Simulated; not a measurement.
`[CH3][Zn][O][Si](C)(C)C` + H₂Te → `[CH3][Zn][TeH]` + `C[Si](C)(C)O`  (ligand exchange at a Zn–O bond)

Calculated with an electronic-structure code (gas phase, PBE0-D4/def2-TZVP geometries, no zero-point term in ΔE). CCSD(T)/CBS adds triple-zeta CCSD(T) − MP2 to the extrapolated MP2 energy (def2 sets, frozen cores). Functionals use def2-TZVPP. B3LYP here is the variant with VWN-RPA as its local correlation; programs differ in this. HSE06 is defined as in plane-wave codes. def2 core potentials past Kr. For Te outer-core shells are correlated without core-valence functions, which leaves a few kJ/mol of doubt a bond. Scalar relativity is left out up to krypton. One conformer a species, not always the lowest.

(1) Is it downhill or uphill in electronic energy at CCSD(T)/CBS, and by how much? (Best estimate.)

(2) What do these levels give: r2SCAN-D4, r2SCAN0-D4, HSE06-D4, ωB97M-V, B3LYP, r2SCANh, r2SCAN0, CCSD(T)/def2-SVP, HF/def2-TZVPP, CCSD/def2-TZVPP, MP2/def2-QZVPP, SCS-MP2/def2-QZVPP? (Best estimate.)

Largest T1 diagnostic among the species: 0.013.

Answers

(1) The program gave: Downhill: ΔE = -55.1 kJ/mol.

(2) Computed: r2SCAN-D4 -53.5, r2SCAN0-D4 -60.8, HSE06-D4 -63.8, ωB97M-V -55.9, B3LYP -55.2, r2SCANh -57.8, r2SCAN0 -62.2, CCSD(T)/def2-SVP -39.1, HF/def2-TZVPP -64.2, CCSD/def2-TZVPP -46.6, MP2/def2-QZVPP -54.7, SCS-MP2/def2-QZVPP -49.6 kJ/mol.

From PBE to PBE0 (25 % exact exchange), in def2-TZVPP and without D4, ΔE moves by −5.3 kJ/mol. Leaving LDA and LC-ωPBE aside and taking each functional with its dispersion term where it has one, the values, not all of them listed here, spread over 20.8 kJ/mol, from HSE06-D4 to B97M-V. LDA lies +5.1 kJ/mol from PBE without D4.

Wall-clock times of runs on species here (3 to 15 atoms): HSE06-D4/def2-TZVPP single point, 0.35 s on 2 threads; PBE0-D4/def2-TZVP vibrational analysis (3 runs), 1.5 s to 2 min each on 2 to 4 threads, plus one NVIDIA H100 GPU for one of the runs. The processor was Arm Neoverse V2 (where recorded). Some hosts and some GPUs were shared, and the program was a development build.
